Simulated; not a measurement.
Isolated molecules relaxed with PBE0-D4/def2-TZVP; ΔE leaves out vibrations. CCSD(T)/CBS adds triple-zeta CCSD(T) − MP2 to the extrapolated MP2 energy (def2 sets, frozen cores). This one scheme is used for every species. DFT in def2-TZVPP. One conformer a species, not always the lowest.

`CB(F)[SiH3]` + `[NH2][AlH][OH]` → `[NH2][Al]([OH])[SiH3]` + `CBF`  (formal exchange of groups at the Si–B bond)

`CB(F)[SiH3]`:

```xyz
10

C    -0.543    1.333   -0.698
B    -0.699   -0.010    0.073
F    -1.920   -0.414    0.422
Si    0.847   -1.236    0.611
H    -0.026    1.160   -1.649
H    -1.491    1.839   -0.894
H     0.113    2.009   -0.138
H     0.904   -1.371    2.094
H     2.159   -0.712    0.141
H     0.656   -2.598    0.037
```

`[NH2][AlH][OH]`:

```xyz
7

N     1.050    0.117    0.819
Al   -0.392   -0.320   -0.091
O    -0.870    0.742   -1.327
H     1.605    0.942    0.662
H     1.433   -0.429    1.573
H    -1.189   -1.643    0.241
H    -1.636    0.593   -1.876
```

`[NH2][Al]([OH])[SiH3]`:

Z-matrix (Å, degrees):
```
Si
Al 1 2.446
H 1 1.492 2 111.6
H 1 1.492 2 111.6 3 -119.3
H 1 1.491 2 112.0 3 120.3
O 2 1.699 1 123.0 3 60.0
N 2 1.762 1 120.8 3 -120.0
H 6 0.955 2 123.9 1 0.0
H 7 1.007 2 125.0 1 180.0
H 7 1.006 2 124.4 1 -0.0
```

`CBF`:

Z-matrix (Å, degrees):
```
C
B 1 1.553
H 1 1.096 2 109.6
H 1 1.091 2 114.0 3 122.5
H 1 1.096 2 109.7 3 -114.9
F 2 1.327 1 120.6 3 -122.2
H 2 1.202 1 123.5 3 57.8
```

```json
{"level": "r2SCANh", "ΔE (kJ/mol)": "-35.6"}
{"level": "HF/def2-TZVPP", "ΔE (kJ/mol)": "-34.6"}
```

(1) What does CCSD(T)/CBS give? (An estimate is asked.)

Largest T1 diagnostic among the species: 0.013.

Results:

(1) The program gave: -35.4 kJ/mol. The listed levels differ from it by -0.2, 0.8 kJ/mol.

Leaving LDA and LC-ωPBE aside and taking each functional with its dispersion term where it has one, the values, not all of them listed here, spread over 14.7 kJ/mol, from HSE06-D4 to B97M-V. LDA lies +3.5 kJ/mol from PBE without D4.

CCSD(T)/CBS has its own doubt, a few kJ/mol and more with outer-core shells, so smaller differences from it don't rank the levels.

Wall-clock times of runs on species here (7 to 10 atoms): LC-wPBE/def2-TZVPP single point (3 runs), 1.9 to 3.6 s each; PBE0-D4/def2-TZVPP single point (4 runs), 1.7 to 4.1 s each; HSE06-D4/def2-TZVPP single point, 3.8 s; PBE0-D4/def2-TZVP relaxation (4 runs), 18 to 90 s each; CCSD(T)/def2-TZVPP single point (4 runs), 12 s to 2.4 min each; PBE0-D4/def2-TZVP vibrational analysis (4 runs), 48 s to 2.8 min each. They ran on 2 threads of AMD EPYC 7R13 or Arm Neoverse V1 (where recorded). Some hosts were shared, so the times are rough. The program was a development build.
